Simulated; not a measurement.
Computed order of ionisation of livermorium. At each step one electron was removed from each of the four highest sub-shells of the ion before, moves of one valence electron (up to charge 6) and the configuration listed by NIST were tried, and the lowest configuration was kept. Method: non-relativistic Kohn-Sham, PBE, spin-polarised, spherical densities, point nucleus; computed with a radial shooting solver on a logarithmic mesh with Libxc functionals. Open shells are filled with parallel spins first.

species  lowest configuration found  margin to the next tried (eV)  IE (eV)
Lv           [Rn] 5f14 6d10 7s2 7p4                          6.332    7.850
Lv+          [Rn] 5f14 6d10 7s2 7p3                          6.801   16.339
Lv2+         [Rn] 5f14 6d10 7s2 7p2                          5.213   23.705
Lv3+         [Rn] 5f14 6d10 7s2 7p1                          6.149   31.371
Lv4+             [Rn] 5f14 6d10 7s2                          7.291   47.912
Lv5+             [Rn] 5f14 6d10 7s1                          8.661   58.092
Lv6+                 [Rn] 5f14 6d10                         29.985   100.25
Lv7+                  [Rn] 5f14 6d9                         51.527   116.23
Lv8+                  [Rn] 5f14 6d8                         52.396   132.60
Lv9+                  [Rn] 5f14 6d7                         53.279   149.30
Lv10+                 [Rn] 5f14 6d6                         54.174   166.30
Lv11+                 [Rn] 5f14 6d5                         55.080   188.60
Lv12+                 [Rn] 5f14 6d4                         50.939   206.75
Lv13+                 [Rn] 5f14 6d3                         52.538   225.18

Relativity is left out here, which matters for elements this heavy. Open shells are spherical and high-spin; term and fine-structure splittings are not resolved.

Timing: 15 timed runs behind this needed 0.27 to 3.8 s of wall time each (median 0.28 s), on one thread (processor not recorded).
